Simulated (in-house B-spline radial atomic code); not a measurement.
Ionisation energies with and without relativity, with size and susceptibility from the Dirac run. Dirac energy differences include first-order Breit, QED and recoil terms. NIST's values go from ground level to ground level; the uncertainty of those that are theory runs from under 0.1 % in few-electron ions to several per cent in heavy many-electron ones. Computed with a B-spline radial code for spherical atoms: non-relativistic Hartree-Fock and Dirac-Hartree-Fock, averages of the configuration (point nuclei without relativity, finite nuclei with it).

For ions that NIST doesn't list, the configuration is carried over from the isoelectronic series.

| ion | configuration | configuration after | ionisation non-relativistic (eV) | ionisation Dirac Breit and QED (eV) | tabulated value (eV) | tabulated kind | radius at density 0.001 (bohr) | diamagnetic susceptibility (10⁻⁶ cm³/mol) |
| --- | --- | --- | --- | --- | --- | --- | --- | --- |
| F | [He] 2s2 2p5 | [He] 2s2 2p4 | 17.124 | 17.108 | 17.42282 | measured | 3.035 | -8.1 |
| Cl | [Ne] 3s2 3p5 | [Ne] 3s2 3p4 | 12.670 | 12.651 | 12.96763 | measured | 3.888 | -21.84 |
| Br | [Ar] 3d10 4s2 4p5 | [Ar] 3d10 4s2 4p4 | ? | ? | ? | measured | ? | ? |
| I | [Kr] 4d10 5s2 5p5 | [Kr] 4d10 5s2 5p4 | 10.297 | 10.270 | 10.45124 | measured | 4.528 | -49.108 |
| At | [Xe] 4f14 5d10 6s2 6p5 | [Xe] 4f14 5d10 6s2 6p4 | ? | ? | ? | measured | ? | ? |
| Ts | [Rn] 5f14 6d10 7s2 7p5 | [Rn] 5f14 6d10 7s2 7p4 | 9.054 | 10.089 | - | - | 4.912 | -78.082 |

Fill in the row of Br.

ionisation non-relativistic (eV): 11.565; ionisation Dirac Breit and QED (eV): 11.531; tabulated value (eV): 11.81381; radius at density 0.001 (bohr): 4.149; diamagnetic susceptibility (10⁻⁶ cm³/mol): -31.76.

Fill in the row of At.

ionisation non-relativistic (eV): 9.738; ionisation Dirac Breit and QED (eV): 9.836; tabulated value (eV): 9.31751; radius at density 0.001 (bohr): 4.668; diamagnetic susceptibility (10⁻⁶ cm³/mol): -60.812.

Run times: 24 timed runs behind this needed 0.03 to 3.8 s of wall time each (median 0.5 s), on one thread (processor not recorded).
